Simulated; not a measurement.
Values are calculated unless marked as measured or tabulated.
N V, 3 electrons, occupied as [He] 2s1. Code: a radial shooting solver on a logarithmic mesh with Libxc functionals. Model: scalar-relativistic Kohn-Sham, PBEsol, spin-unpolarised, spherical densities, point nucleus; without spin polarisation the odd electron is poorly described.

Normalised radial functions P(r) = r R(r), r in bohr:

```
   r/bohr * 1s, o 2p, + 3d (the largest magnitude, 1.86, reaches the edge; | marks zero, & curves that meet)
  0.01733 &               *
  0.02406 &                    *
  0.03367 &                           *
  0.04674 +o                                 *
  0.06489 + o                                        *
   0.0908 +  o                                              *
    0.126 +    o                                                 *
    0.175 +       o                                              *
   0.2429 |+           o                                   *
   0.3399 | +               o                 *
   0.4718 |  +                 *  o
    0.655 |      + *                   o
   0.9166 |  *        +               o
    1.272 *                +    o
    1.766 *           o        +
    2.452 *   o              +
    3.431 *o         +
    4.763 &   +
    6.612 &+
```

1s: eigenvalue -478.05 eV, 0 radial nodes, <r> = 0.229 bohr, 90 % of the charge inside 0.409 bohr. 2p (empty): eigenvalue -77.139 eV, 0 radial nodes, <r> = 0.965 bohr, 90 % of the charge inside 1.56 bohr. 3d (empty): eigenvalue -28.809 eV, 0 radial nodes, <r> = 2.21 bohr, 90 % of the charge inside 3.35 bohr.

Time and hardware: the run behind this took 0.03 s on one thread (processor not recorded).
